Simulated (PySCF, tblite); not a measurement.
Isomers of C4H13NSSi2, one GFN2-xTB conformer each. Single-point energies are computed at PBE0/pcSseg-1 (PySCF, gas phase, no added dispersion term), electronic only.

Question: Rank them by PBE0/pcSseg-1 energy, lowest first (kJ/mol).
A. `[CH2:1]=[C:2]([S:3][CH3:4])[Si@H:5]([CH3:6])[SiH2:7][NH2:8]` with C1–C2–S3–C4 -4°, C1–C2–Si5–C6 -129°, C2–Si5–Si7–N8 -171°, Si5–Si7–N8–H -174° and 49°
B. `[CH3:1][C:2]1([CH3:3])[CH2:4][NH:5][Si@H:6]1[S:7][SiH3:8]` with N5–Si6–S7–Si8 -65°, C1–C2–C4–N5 -127°, C2–C4–N5–Si6 11°, C4–N5–Si6–S7 -126°, C1–C2–Si6–N5 123°
C. `[CH3:1][N:2]1[CH2:3][CH2:4][SiH2:5][S:6][Si@@H:7]1[CH3:8]` with C1–N2–C3–C4 98°, N2–C3–C4–Si5 74°, C3–C4–Si5–S6 -15°, C4–Si5–S6–Si7 -38°

Answer: C (0.0), B (92.4), A (203.8).

As drawn, the highest has an N–H bond, an Si–Si bond and a C=C bond outside aromatic rings, which the lowest lacks. GFN2-xTB itself gives, in the same order: 0.0, 33.4, 313.6. Both levels put the same isomer lowest; measured from each level's own lowest isomer, the values differ by up to 109.8 kJ/mol (C=C(SC)[Si@H](C)[SiH2]N: 313.6 against 203.8).

Q: Which frontier levels, dipoles and rotational constants go with these structures?

A: 
```tsv
SMILES	HOMO (eV, PBE0/pcSseg-1)	LUMO (eV)	dipole (D)	A, B, C (MHz)
CN1CC[SiH2]S[Si@@H]1C	-6.34	0.45	2.84	1567, 1141, 732.9
CC1(C)CN[Si@H]1S[SiH3]	-6.74	-0.19	1.98	2488, 673.5, 617.5
C=C(SC)[Si@H](C)[SiH2]N	-6.21	-0.21	1.08	1915, 608.5, 579.5
```

Q: What happens when harmonic zero-point energies from GFN2-xTB frequencies are added?

A: 
```tsv
SMILES	ZPE (kJ/mol)	electronic (kJ/mol)	with ZPE (kJ/mol)
CN1CC[SiH2]S[Si@@H]1C	428.6	0.0	0.0
CC1(C)CN[Si@H]1S[SiH3]	422.4	92.4	86.2
C=C(SC)[Si@H](C)[SiH2]N	410.6	203.8	185.8
```

The zero-point energies span 18.0 kJ/mol. The order is unchanged.

Wall-clock times with 21 atoms in the input: PBE0/pcSseg-1 NMR shielding in PySCF (3 runs), 53 s to 2.3 min each. They ran on one thread of various Arm Neoverse and Intel Xeon processors. Each time covers all that its run computed. The hosts were shared with other jobs, which can slow a run.
